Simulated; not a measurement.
A set of 12 reactions (substitution), with CCSD(T)/CBS values in kJ/mol:

| reaction | ΔE |
| --- | --- |
| `C#CCCS` + `SS` → `C#CSS` + `CCS` | 16.1 |
| `C/C=C/I` + `CNB[SiH3]` → `CN(C)B[SiH3]` + `C=CI` | 36.9 |
| `[NH2][Al]([SiH3])[CH2][SiH3]` + `O[SiH2]O` → `O[SiH2]OC[SiH3]` + `[NH2][AlH][SiH3]` | 138.4 |
| `B/C(C)=C/C` + `B[Si](O)(O)F` → `B[Si](O)(F)OC` + `BC(=C)C` | 67.1 |
| `N[SiH2]CCl` + HBr → `ClCBr` + `N[SiH3]` | 67.7 |
| `CCCBS` + `OCF` → `CCCOCF` + `BS` | 72.8 |
| `CC[SiH2][SnH3]` + `[CH3][SbH][OH]` → `CC[O][SbH][CH3]` + `[SiH3][SnH3]` | 72.0 |
| `FB(F)C[SiH3]` + `N[SiH2]F` → `F[SiH2]NC[SiH3]` + `FBF` | 118.1 |
| `ClC(Cl)C(Cl)(Cl)Cl` + HBr → `ClC(Cl)(Cl)Br` + `ClCCl` | 48.9 |
| `CC(=O)O[Si](F)(Cl)Cl` + `C[SiH2]O` → `C[SiH2]OC(C)=O` + `O[Si](F)(Cl)Cl` | -20.2 |
| `CC1(F)C=C1` + `C[SiH2]SS` → `C[SiH2]SSC` + `FC1C=C1` | 11.4 |
| `C/C=C/CCC` + `OC(O)[SeH]` → `COC(O)[SeH]` + `C=CCCC` | 50.2 |

Gas-phase electronic energies from the program, PBE0-D4/def2-TZVP geometries. CBS: MP2 limit from def2 TZ/QZ plus the TZ coupled-cluster correction, frozen cores. This one scheme is used for every species. Double bonds are as drawn, so ΔE can hold a change between cis and trans. Functionals use def2-TZVPP. B3LYP here is the variant with VWN-RPA as its local correlation; programs differ in this. Elements past krypton have def2 core potentials. For Br, I, Sb, Se, Sn outer-core shells are correlated without core-valence functions, which leaves a few kJ/mol of doubt a bond. Scalar relativity is left out up to krypton. Each species was taken in one conformer, which may not be the lowest.

Problem. Give the mean, mean absolute and largest difference (level minus CCSD(T)/CBS, kJ/mol) for: r2SCAN-D4, B3LYP-D4, ωB97X-V, ωB97M-V, PBE, PBE0, CCSD/def2-TZVPP, CCSD(T)/def2-TZVPP, HF/def2-QZVPP, MP2/def2-QZVPP, SCS-MP2/def2-QZVPP, HF/CBS(def2), MP2/CBS(def2), CCSD/CBS(def2). (An estimate is asked.)

Solution. The program gave:
```json
{"level": "r2SCAN-D4", "mean": "-0.5", "mean absolute": "3.1", "largest": "-10.7"}
{"level": "B3LYP-D4", "mean": "-4.9", "mean absolute": "5.1", "largest": "-12.5"}
{"level": "ωB97X-V", "mean": "-3.3", "mean absolute": "3.8", "largest": "-11.3"}
{"level": "ωB97M-V", "mean": "-0.7", "mean absolute": "1.5", "largest": "-4.4"}
{"level": "PBE", "mean": "-3.9", "mean absolute": "6.0", "largest": "-20.2"}
{"level": "PBE0", "mean": "-1.2", "mean absolute": "4.0", "largest": "-12.7"}
{"level": "CCSD/def2-TZVPP", "mean": "-1.2", "mean absolute": "2.6", "largest": "-5.4"}
{"level": "CCSD(T)/def2-TZVPP", "mean": "-1.2", "mean absolute": "2.1", "largest": "-5.2"}
{"level": "HF/def2-QZVPP", "mean": "-6.7", "mean absolute": "10.7", "largest": "-21.0"}
{"level": "MP2/def2-QZVPP", "mean": "2.8", "mean absolute": "4.0", "largest": "8.6"}
{"level": "SCS-MP2/def2-QZVPP", "mean": "-1.3", "mean absolute": "1.6", "largest": "-5.1"}
{"level": "HF/CBS(def2)", "mean": "-6.7", "mean absolute": "10.7", "largest": "-21.0"}
{"level": "MP2/CBS(def2)", "mean": "3.3", "mean absolute": "4.6", "largest": "10.0"}
{"level": "CCSD/CBS(def2)", "mean": "0.0", "mean absolute": "1.5", "largest": "3.4"}
```

The largest T1 diagnostic in the set is 0.015, for `BS` (customary mark 0.02).

CCSD(T)/CBS is a level of theory with its own doubt, and the functionals carry their triple-zeta basis error, so these figures describe this set and don't rank the functionals.

Wall-clock times of runs on species here (2 to 18 atoms): PBE0-D4/def2-TZVPP single point (47 runs), 0.5 to 15 s each on 2 to 4 threads, plus one NVIDIA H100 GPU for 9 of the runs; r2SCAN-D4/def2-TZVPP single point (47 runs), 1.1 to 18 s each on 2 to 4 threads, plus one NVIDIA H100 GPU for 9 of the runs; B97M-V/def2-TZVPP single point (35 runs), 1.4 to 46 s each on 2 to 4 threads, plus one NVIDIA H100 GPU for 4 of the runs; MP2/def2-QZVPP single point (40 runs), 3.3 to 46 s each on 2 to 4 threads, plus one NVIDIA H100 GPU for 10 of the runs; PBE0-D4/def2-TZVP relaxation (47 runs), 2.5 s to 2.7 min each on 2 to 4 threads, plus one NVIDIA H100 GPU for 10 of the runs; PBE0-D4/def2-TZVP vibrational analysis (33 runs), 3.5 s to 3.6 min each on 2 to 4 threads, plus one NVIDIA H100 GPU for 3 of the runs. They ran on various AMD EPYC, Arm Neoverse and Intel Xeon processors (where recorded). Some hosts and some GPUs were shared, so the times are rough. The program was a development build.
